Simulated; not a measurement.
The molybdenum ion Mo6+, configuration [Ar] 3d10 4s1 4p6 4d1 (not the ground configuration). Method: scalar-relativistic Kohn-Sham, BLYP, spin-polarised, spherical densities, finite nucleus; open shells are filled with parallel spins first (spin-orbit coupling, left out, can overturn this in heavy ions); Fermi nuclear charge, rms radius 4.4091 fm; computed with a radial shooting solver on a logarithmic mesh with Libxc functionals.

Normalised radial functions P(r) = r R(r), r in bohr:

```
   r/bohr * 3p down, o 4d up (the largest magnitude, 1.61, reaches the edge; | marks zero, & curves that meet)
 0.002624                             &
 0.003883                             &
 0.005747                             &
 0.008505                             o*
  0.01269                             o *
  0.01878                             o   *
  0.02779                             o     *
  0.04113                             o         *
  0.06086                             |o            *
  0.09007                             | o            *
   0.1333                             |    o  *
   0.1973                     *       |      o
    0.292     *                       |       o
   0.4321  *                          |   o
   0.6446              *        o     |
    0.954               o         *   |
    1.412              o              *
    2.089                     o       *
    3.092                           o *
    4.576                             &
```

3p down: eigenvalue -468.30 eV, 1 radial node at r = 0.166 bohr, <r> = 0.430 bohr, 90 % of the charge inside 0.649 bohr. 4d up: eigenvalue -78.794 eV, 1 radial node at r = 0.518 bohr, <r> = 1.37 bohr, 90 % of the charge inside 2.04 bohr.

The run behind this took 0.32 s of wall time on one thread (processor not recorded).
